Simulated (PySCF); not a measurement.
Isomers of C6H13N3Si, one GFN2-xTB conformer each. Single-point energies are computed at PBE0/pcSseg-1 (PySCF, gas phase, no added dispersion term), electronic only.

```tsv
SMILES	GFN2-xTB relative energy (kJ/mol)
Cc1nnc([SiH3])n1C(C)C	0.0
Cc1nnn([SiH](C)C)c1C	29.5
```

Conformers: `[CH3:1][c:2]1[n:3][n:4][c:5]([SiH3:6])[n:7]1[CH:8]([CH3:9])[CH3:10]` with C5–N7–C8–C9 132°; `[CH3:1][c:2]1[n:3][n:4][n:5]([SiH:6]([CH3:7])[CH3:8])[c:9]1[CH3:10]` with N4–N5–Si6–C7 109°.

Problem. What does PBE0/pcSseg-1 give for the same structures?

Solution. 
```tsv
SMILES	PBE0/pcSseg-1 E (Eh)	PBE0/pcSseg-1 (kJ/mol)	GFN2-xTB (kJ/mol)	point group
Cc1nnn([SiH](C)C)c1C	-689.58164	0.0	29.5	C1
Cc1nnc([SiH3])n1C(C)C	-689.54611	93.3	0.0	C1
```

GFN2-xTB puts Cc1nnc([SiH3])n1C(C)C lowest instead. 

Problem. Which frontier levels, dipoles and rotational constants go with these structures?

Solution. 
```
               SMILES  HOMO (eV, PBE0/pcSseg-1)  LUMO (eV)  dipole (D)       A, B, C (MHz)
 Cc1nnn([SiH](C)C)c1C                     -6.77       0.08        4.33  2088, 778.9, 626.9
Cc1nnc([SiH3])n1C(C)C                     -6.98       0.02        5.93   1448, 1031, 696.3
```

Time and hardware: of two timed runs behind this (PBE0/pcSseg-1 NMR shielding; inputs of 23 atoms), the shorter took 28 s of wall time and the longer 72 s, on one thread of AMD EPYC 9R45 or Arm Neoverse V1. The hosts were shared with other jobs, which can slow a run.
